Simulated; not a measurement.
Reactions of `C[Si](N)(O)F`.

Program: an electronic-structure code. Geometries: PBE0-D4/def2-TZVP. ΔE: electronic, gas phase. CBS: MP2 limit from def2 TZ/QZ plus the TZ coupled-cluster correction, frozen cores. This one scheme is used for every species, atoms too. For atomizations the MP2-based limit and the directly extrapolated one differ by several kJ/mol either way, and by 10 to 25 for some Ge, Se and Sn compounds, so smaller differences from it don't rank the levels. Open shells (•) are unrestricted, without spin–orbit coupling. Spin–orbit coupling would lower the free atoms: a little for C, F, O, Si. Each species was taken in one conformer, which may not be the lowest.

```
                                                       reaction  MP2/CBS(def2) (eV)  CCSD(T)/CBS(def2) (eV)
                                 `C[Si](N)(O)F` → `CO[SiH](N)F`                1.19                    1.14
                   `C[Si](N)(O)F` + HCl → `C[Si](O)(F)Cl` + NH₃               -0.47                   -0.43
                                `C[Si](N)(O)F` → `NC(F)[SiH2]O`                4.23                    4.08
            `C[Si](N)(O)F` + `BNBNC` → `BN[Si](C)(O)F` + `CNBN`               -0.16                   -0.15
`C[Si](N)(O)F` + `C=C[SiH2]BN` → `C=C[Si](C)(O)F` + `NB[SiH2]N`                0.30                    0.30
                                 `C[Si](N)(O)F` → `N[SiH](F)CO`                2.52                    2.44
                      `C[Si](N)(O)F` → fluoromethane + `N[Si]O`                4.40                    4.18
                `C[Si](N)(O)F` → C• + F• + 6 H• + N• + O• + Si•               45.90                   45.01
                                `C[Si](N)(O)F` → `N[SiH2]C(O)F`                4.79                    4.61
                    `C[Si](N)(O)F` + H₂O → `C[Si](O)(O)F` + NH₃               -0.48                   -0.49
```

Largest T1 diagnostic: 0.014, for `N[Si]O`.

Wall times of runs on species here (2 to 13 atoms): PBE0-D4/def2-TZVP relaxation (18 runs), 0.65 to 48 s each on 2 to 4 threads, plus one NVIDIA H100 GPU for 3 of the runs; PBE0-D4/def2-TZVP vibrational analysis (13 runs), 0.8 s to 2.6 min each on 2 to 4 threads, plus one NVIDIA H100 GPU for one of the runs. They ran on various AMD EPYC, Arm Neoverse and Intel Xeon processors (where recorded). Some hosts and some GPUs were shared, so the times are rough. The program was a development build.
